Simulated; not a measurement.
Input (CCSD(T)/cc-pV(T+d)Z):
A basis named .json is the Basis Set Exchange file of that set.

Input:
```yaml
crystal:
  periodic: [false, false, false]
  atoms:
    - {symbol: Si, position_ang: [0.84518652, 0.42560736, -0.43148885]}
    - {symbol: C, position_ang: [2.30126450, -0.64793138, 0.00561617]}
    - {symbol: F, position_ang: [0.81453282, 1.65440861, 0.61068842]}
    - {symbol: N, position_ang: [-0.56852443, -0.52079691, -0.42287930]}
    - {symbol: Si, position_ang: [-2.13537392, -0.68470175, 0.26400196]}
    - {symbol: H, position_ang: [0.93267578, 1.03219073, -1.77755671]}
    - {symbol: H, position_ang: [2.41872100, -1.45003187, -0.72372072]}
    - {symbol: H, position_ang: [3.21266897, -0.04703364, 0.01934592]}
    - {symbol: H, position_ang: [2.17104423, -1.09386178, 0.99299260]}
    - {symbol: H, position_ang: [-2.25772017, -0.14195532, 1.63897990]}
    - {symbol: H, position_ang: [-2.54240481, -2.10856556, 0.26933206]}
    - {symbol: H, position_ang: [-3.03107259, 0.08006787, -0.64429406]}
basis:
  gaussian:
    orbitals: cc-pV_T+d_Z.json
magnetization: {spin_polarized: true, initial_magnetization: 1}
correlation: {method: ccsd_t, electrons: outside_noble_gas}
```

Output:

```
Functional definition: HF
integrals: 3.11 GiB planned
1537 factors; integrals over basis functions are off by at most 1.2e-3 eV
mean field: 1.51 GiB planned
mean field evaluation 1: about -21052.7644 eV, gradient 3.1e1 eV
mean field evaluation 2: about -21052.7697 eV, gradient 3.1e1 eV
mean field evaluation 4: about -21058.4141 eV, gradient 4.0e0 eV
mean field evaluation 8: about -21058.7220 eV, gradient 2.9e-1 eV
mean field evaluation 16: about -21058.6763 eV, gradient 1.4e0 eV
mean field evaluation 32: about -21058.7219 eV, gradient 2.5e-1 eV
mean field evaluation 64: about -21050.8636 eV, gradient 1.4e1 eV
mean field evaluation 96: about -21053.5500 eV, gradient 2.2e1 eV
mean field -21058.72372485 eV, -773.8938227727 hartree, gradient 7.0e-6 eV, S^2 0.759890; 5 other end points of the search recorded, 0 dependent functions left out
determinant -21058.72372485 eV, -773.8938227727 hartree, with singles and doubles -21083.34822182 eV, -774.7987563451 hartree
determinant -21058.17193742 eV, -773.8735449585 hartree, with singles and doubles -21082.75932893 eV, -774.7771149308 hartree
13 core orbitals not correlated
reference -21058.72372485 eV, -773.8938227727 hartree; 16, 15 occupied and 237, 238 virtual orbitals, 1537 factors
second order -22.80108391 eV of doubles, -0.00000000 eV of singles
coupled cluster: 7.26 GiB planned
cycle   1  -24.31852158 eV  change    -2.2e0 eV  update   3.1e-2
cycle   2  -24.36648146 eV  change   -4.8e-2 eV  update   7.3e-3
cycle   3  -24.36750472 eV  change   -1.0e-3 eV  update   3.6e-3
cycle   4  -24.37003560 eV  change   -2.5e-3 eV  update   1.7e-3
cycle   5  -24.37132803 eV  change   -1.3e-3 eV  update   9.6e-4
cycle   6  -24.37201345 eV  change   -6.9e-4 eV  update   4.8e-4
cycle   7  -24.37219220 eV  change   -1.8e-4 eV  update   1.8e-4
cycle   8  -24.37224459 eV  change   -5.2e-5 eV  update   8.0e-5
cycle   9  -24.37221543 eV  change    2.9e-5 eV  update   5.0e-5
cycle  10  -24.37219363 eV  change    2.2e-5 eV  update   4.3e-5
cycle  11  -24.37220746 eV  change   -1.4e-5 eV  update   3.8e-5
perturbative correction -0.82315601 eV, -0.0302504253 hartree
Total energy: -21083.91908832 eV, -774.8197353021 hartree
```

It need not be the lowest isomer of its formula.
